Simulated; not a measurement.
Species: sum formula H5BSiO3 (charge 0, singlet). SMILES: OB(O)O[SiH3]

Atoms: O1, B2, O3, O4, Si5, H6, H7, H8, H9, H10. Bonds: O1-B2, O1-H6, B2-O3, B2-O4, O3-H7, O4-Si5, Si5-H8, Si5-H9, Si5-H10.

Optimised bond lengths (Å) and angles (degrees) at several levels: HF/def2-TZVP with the program; B3LYP-D3(BJ)/def2-TZVP with the program; PBE0/def2-TZVP with the program. All three are for one conformer, not necessarily the lowest: Cs, with both O-H bonds in the BO3 plane and turned towards each other, away from the OSiH3 group (H6-O1-B2-O4 and H7-O3-B2-O4 both anti). The angles are specific to this conformer.

| coordinate | HF/def2-TZVP | B3LYP-D3(BJ)/def2-TZVP | PBE0/def2-TZVP |
|---|---|---|---|
| O1-B2 | 1.364 | 1.378 | 1.374 |
| O1-H6 | 0.939 | 0.960 | 0.957 |
| B2-O3 | 1.357 | 1.371 | 1.367 |
| B2-O4 | 1.346 | 1.359 | 1.357 |
| O4-Si5 | 1.626 | 1.651 | 1.647 |
| Si5-H8 | 1.474 | 1.480 | 1.485 |
| Si5-H9 | 1.471 | 1.477 | 1.482 |
| B2-O1-H6 | 117.7 | 116.7 | 116.2 |
| O1-B2-O3 | 123.9 | 124.9 | 125.0 |
